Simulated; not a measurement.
Consider the isomerisation: `CB(O)[SiH2][AlH2]` → `CO[SiH2][BH][AlH2]`.

Calculated with an electronic-structure code (gas phase, PBE0-D4/def2-TZVP geometries, no zero-point term in ΔE). CCSD(T)/CBS is the MP2 limit (def2-TZVPP, def2-QZVPP) plus CCSD(T) − MP2 in def2-TZVPP, frozen cores. Each species was taken in one conformer, which may not be the lowest.

`CB(O)[SiH2][AlH2]`:

Cartesian coordinates in Å:
```
C -0.272 1.880 0.713
B 0.675 0.855 0.005
O 2.013 0.988 0.208
Si -0.054 -0.664 -1.149
Al -0.881 -2.449 0.310
H -1.107 1.387 1.221
H -0.731 2.528 -0.043
H 0.257 2.515 1.429
H 2.548 0.356 -0.279
H 1.017 -1.188 -2.055
H -1.173 -0.170 -2.007
H 0.022 -3.710 0.663
H -2.315 -2.328 0.986
```

`CO[SiH2][BH][AlH2]`:

```xyz
13

C     2.429    0.375    0.789
O     1.239    0.210    1.520
Si   -0.115   -0.465    0.862
B    -0.870    0.381   -0.783
Al   -2.787   -0.068   -1.541
H     3.141    0.921    1.411
H     2.872   -0.592    0.521
H     2.263    0.948   -0.132
H     0.163   -1.878    0.429
H    -1.096   -0.509    1.977
H    -0.180    1.147   -1.402
H    -4.038    0.826   -1.125
H    -3.020   -1.297   -2.527
```

| level | ΔE (kcal/mol) |
| --- | --- |
| CCSD/def2-TZVPP | 45.1 |
| MP2/def2-QZVPP | 47.4 |

Q: What does CCSD(T)/CBS give? (Estimate.)

A: Computed: +46.2 kcal/mol. The listed levels differ from it by -1.1, 1.2 kcal/mol.

Largest T1 diagnostic among the species: 0.014.

In def2-TZVPP, CCSD(T) changes the Hartree–Fock value by +7.7 kcal/mol (the triples alone add +1.3 kcal/mol) and MP2 changes it by +9.0 kcal/mol. From PBE to PBE0 (25 % exact exchange), in def2-TZVPP and without D4, ΔE moves by −1.0 kcal/mol.

CCSD(T)/CBS has its own doubt, a few kJ/mol and more with outer-core shells, so smaller differences from it don't rank the levels.

Wall-clock times of runs on species here (13 atoms): PBE0-D4/def2-TZVPP single point (2 runs), 3.6 to 3.7 s each; MP2/def2-QZVPP single point (2 runs), 29 to 30 s each; PBE0-D4/def2-TZVP relaxation (2 runs), 68 to 94 s each; CCSD(T)/def2-TZVPP single point (2 runs), 3 to 3.1 min each; PBE0-D4/def2-TZVP vibrational analysis, 3.4 min. They ran on 4 threads of Arm Neoverse V1. The hosts were shared, so the times are rough. The program was a development build.
